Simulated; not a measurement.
The numbers below are computed, except where a source is named.
All-electron atom: La3+ in [Xe] (the NIST ground configuration). Code: a radial shooting solver on a logarithmic mesh with Libxc functionals. Model: scalar-relativistic Kohn-Sham, PBE, spin-polarised, spherical densities, finite nucleus; Fermi nuclear charge, rms radius 4.855 fm.

Normalised radial functions P(r) = r R(r), r in bohr:

```
   r/bohr * 4d (the largest magnitude, 1.27, reaches the edge; | marks zero)
 0.004054                             *
 0.004681                             *
 0.005363                             *
 0.006145                             *
 0.007097                             *
  0.00813                             *
 0.009315                             *
  0.01076                             *
  0.01232                             *
  0.01423                             *
  0.01631                             *
  0.01868                             *
  0.02158                             *
  0.02472                             |*
  0.02855                             |*
  0.03271                             |*
  0.03747                             | *
  0.04328                             | *
  0.04958                             |  *
   0.0568                             |   *
   0.0656                             |     *
  0.07516                             |      *
   0.0868                             |        *
  0.09945                             |          *
   0.1139                             |           *
   0.1316                             |             *
   0.1507                             |              *
   0.1727                             |              *
   0.1995                             |             *
   0.2285                             |           *
   0.2639                             |      *
   0.3024                             | *
   0.3464                        *    |
   0.4001                 *           |
   0.4583           *                 |
   0.5293      *                      |
   0.6064   *                         |
   0.6948  *                          |
   0.8024    *                        |
   0.9193       *                     |
    1.053            *                |
    1.216                 *           |
    1.394                     *       |
    1.609                        *    |
    1.844                          *  |
    2.112                            *|
     2.44                            *|
    2.795                             *
    3.202                             *
    3.698                             *
    4.237                             *
    4.893                             *
    5.606                             *
```

4d: eigenvalue -127.14 eV, 1 radial node at r = 0.316 bohr, <r> = 0.767 bohr, 90 % of the charge inside 1.15 bohr.

Run time: the calculation behind this took 0.27 s of wall time on one thread (processor not recorded).
